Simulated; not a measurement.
# Molecular dynamics of Si16P

Input file:

```yaml
accuracy: low
crystal:
  lattice:
    - [0.0, 5.43, 5.43]
    - [5.43, 0.0, 5.43]
    - [5.43, 5.43, 0.0]
  atoms:
    - { symbol: Si, position: [0.00724331, -0.01893554, 0.00908047] }
    - { symbol: Si, position: [0.12751382, 0.11526905, 0.12596993] }
    - { symbol: Si, position: [0.00996113, -0.00178276, 0.49709509] }
    - { symbol: Si, position: [0.14430394, 0.1151937, 0.61664277] }
    - { symbol: Si, position: [-0.01184957, 0.48788384, -0.01246305] }
    - { symbol: Si, position: [0.11276615, 0.61234179, 0.11220196] }
    - { symbol: Si, position: [0.00894612, 0.50963329, 0.48069545] }
    - { symbol: Si, position: [0.12776141, 0.62723828, 0.61502479] }
    - { symbol: Si, position: [0.49881687, -0.0016441, 0.0093951] }
    - { symbol: Si, position: [0.61725648, 0.11777537, 0.14324636] }
    - { symbol: Si, position: [0.51285445, 0.01283502, 0.51201214] }
    - { symbol: Si, position: [0.63742697, 0.13728073, 0.63673046] }
    - { symbol: Si, position: [0.48152669, 0.50709036, 0.00825147] }
    - { symbol: Si, position: [0.61549909, 0.62700144, 0.12598403] }
    - { symbol: Si, position: [0.49881116, 0.50986337, 0.49722476] }
    - { symbol: Si, position: [0.61546351, 0.64417021, 0.6174204] }
    - { symbol: P, position: [0.81583309, 0.31343094, 0.80821869] }
magnetization:
  spin_polarized: true
basis:
  ecutwfc: 420.0
kpoints:
  mp_grid: { grid: [2, 2, 2] }
hamiltonian:
  xc: lda
  pseudopotentials: { kind: paw, paw: { folder: soft_1 } }
scf:
  occupations: { method: fermi_dirac, width: 0.02 }
  lower_state_search: "off"
md:
  timestep: 2
  n_steps: 270
  ensemble: nvt_langevin
  temperature: 600.0
  initial_velocities: maxwell_boltzmann
  seed: 554865
  friction: 0.005
```

Run as:

```bash
$ dft run input.yaml --threads 1 --pin off --max-ram 3072MiB --backend cpu --events-out ev --progress --plain --runs-dir out
```

It starts from a relaxed structure.

Output, in part (step lines):

```
md step     0: t =     0.00 fs  T =   564.7 K  F+E_penalty+E_count = -10460.82847821 eV  E_kin = 1.240896 eV  (15 SCF iters)
md step     1: t =     2.00 fs  T =   568.1 K  F+E_penalty+E_count = -10460.81073691 eV  E_kin = 1.248394 eV  (6 SCF iters)
md step     2: t =     4.00 fs  T =   559.3 K  F+E_penalty+E_count = -10460.76036190 eV  E_kin = 1.228979 eV  (6 SCF iters)
md step     3: t =     6.00 fs  T =   527.1 K  F+E_penalty+E_count = -10460.68558366 eV  E_kin = 1.158321 eV  (6 SCF iters)
md step     4: t =     8.00 fs  T =   505.8 K  F+E_penalty+E_count = -10460.59382934 eV  E_kin = 1.111384 eV  (6 SCF iters)
md step     5: t =    10.00 fs  T =   452.6 K  F+E_penalty+E_count = -10460.49212959 eV  E_kin = 0.994496 eV  (6 SCF iters)
md step     6: t =    12.00 fs  T =   432.5 K  F+E_penalty+E_count = -10460.38810386 eV  E_kin = 0.950385 eV  (6 SCF iters)
md step     7: t =    14.00 fs  T =   357.9 K  F+E_penalty+E_count = -10460.29511588 eV  E_kin = 0.786381 eV  (5 SCF iters)
[... lines left out ...]
md step   270: t =   540.00 fs  T =   580.0 K  F+E_penalty+E_count = -10459.42568817 eV  E_kin = 1.274398 eV  (6 SCF iters)
```

The steps, from the saved trajectory:

| time (fs) | T (K) | potential energy less start (eV) |
| --- | --- | --- |
| 0.0 | 565 | 0.000 |
| 18.0 | 295 | 0.665 |
| 36.0 | 332 | 0.555 |
| 54.0 | 250 | 0.918 |
| 72.0 | 242 | 1.093 |
| 90.0 | 341 | 1.055 |
| 108.0 | 350 | 0.878 |
| 126.0 | 456 | 0.758 |
| 144.0 | 428 | 0.818 |
| 162.0 | 419 | 0.841 |
| 180.0 | 430 | 0.970 |
| 198.0 | 438 | 0.972 |
| 216.0 | 408 | 1.102 |
| 234.0 | 569 | 0.825 |
| 252.0 | 585 | 0.909 |
| 270.0 | 401 | 1.140 |
| 288.0 | 525 | 0.867 |
| 306.0 | 333 | 1.265 |
| 324.0 | 368 | 1.228 |
| 342.0 | 554 | 0.996 |
| 360.0 | 433 | 1.188 |
| 378.0 | 529 | 0.893 |
| 396.0 | 534 | 0.928 |
| 414.0 | 584 | 0.883 |
| 432.0 | 578 | 0.924 |
| 450.0 | 569 | 1.102 |
| 468.0 | 582 | 1.046 |
| 486.0 | 518 | 1.039 |
| 504.0 | 410 | 1.548 |
| 522.0 | 559 | 1.317 |
| 540.0 | 580 | 1.403 |

The run went to its last step. The mean temperature of the second half is 15 % below the set value. A run of 0.54 ps of so small a system gives no equilibrium averages. Limits of this set-up: coarse k mesh, PAW files made for another functional, low accuracy level.

Mean squared displacements from the first frame to the last, about the centre of mass: Si 0.21 Å², P 0.59 Å².

Last frame:

```xyz
17
Lattice="0.0000 5.4300 5.4300 5.4300 0.0000 5.4300 5.4300 5.4300 0.0000" Properties=species:S:1:pos:R:3
Si -0.449 0.505 0.757
Si 1.423 1.372 1.954
Si 2.553 2.640 0.425
Si 3.847 4.144 1.614
Si 2.558 -0.551 2.888
Si 4.271 0.860 3.833
Si 5.223 2.699 2.784
Si 6.513 3.740 4.314
Si 0.014 2.752 3.177
Si 0.898 4.686 4.160
Si 2.656 5.920 2.890
Si 3.964 6.902 4.470
Si 2.853 2.181 5.284
Si 4.017 3.491 7.036
Si 5.163 5.132 5.588
Si 6.486 6.721 6.736
P 6.550 9.234 6.070
```

The run took 14 min on 1 thread of Intel(R) Xeon(R) 6975P-C (Granite Rapids), with other jobs on the host, peak memory 0.64 GiB.
